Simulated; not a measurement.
Ideal-gas functions of CH₃FGeO (`F[CH]1[O][GeH2]1`) at 500 K and 1 bar, from a frequency run at PBE0-D4/def2-TZVP.

Molar mass 122.64 g/mol, point group C1 (symmetry number 1), electronic degeneracy 1, moments of inertia 39.176, 156.757, 178.058 u Å². Harmonic wavenumbers (cm⁻¹, unscaled): 237, 389, 411, 550, 598, 643, 681, 840, 1065, 1146, 1182, 1352, 2182, 2212, 3098.

Use S(trans) = R[1.5 ln M + 2.5 ln T − 1.1517]; rotational temperatures θ = 24.2544 K / I; S(rot) = R[ln(√π/σ · √(T³/θAθBθC)) + 1.5]; for each mode x = 1.438777 ν̃/T, S = R[x/(eˣ − 1) − ln(1 − e⁻ˣ)] and H = RT x/(eˣ − 1); 1 cm⁻¹ = 0.0119627 kJ/mol; R = 8.31446 J/(mol·K).

Q: By hand: the entropy, in J/(mol·K).

A: Translation 179.6. Rotation: θ = 0.6191, 0.1547, 0.1362 K, giving 112.8. Vibration, mode by mode: 11.66, 7.80, 7.39, 5.31, 4.76, 4.29, 3.94, 2.74, 1.64, 1.37, 1.26, 0.85, 0.11, 0.11, 0.01, in all 53.2. Electronic 0.0. Sum 345.6 J/(mol·K).

Q: By hand: H − E and G − E in kJ/mol, counted from the electronic energy.

A: Zero-point energy ½ × 16586 × 0.0119627 = 99.2; thermal vibration 16.4; translation, rotation and pV give 4 RT = 16.6. H − E = 132.2 kJ/mol, and G − E = 132.2 − 500 × 345.6/1000 = -40.6 kJ/mol.

Vibration gives 15 % of the entropy. The sum counts one conformer and one mirror image; others add a mixing term.

Wall-clock times of runs on this molecule (7 atoms): PBE0-D4/def2-TZVP relaxation, 17 s; PBE0-D4/def2-TZVP vibrational analysis, 54 s. They ran on 4 threads (processor not recorded). The program was a development build.
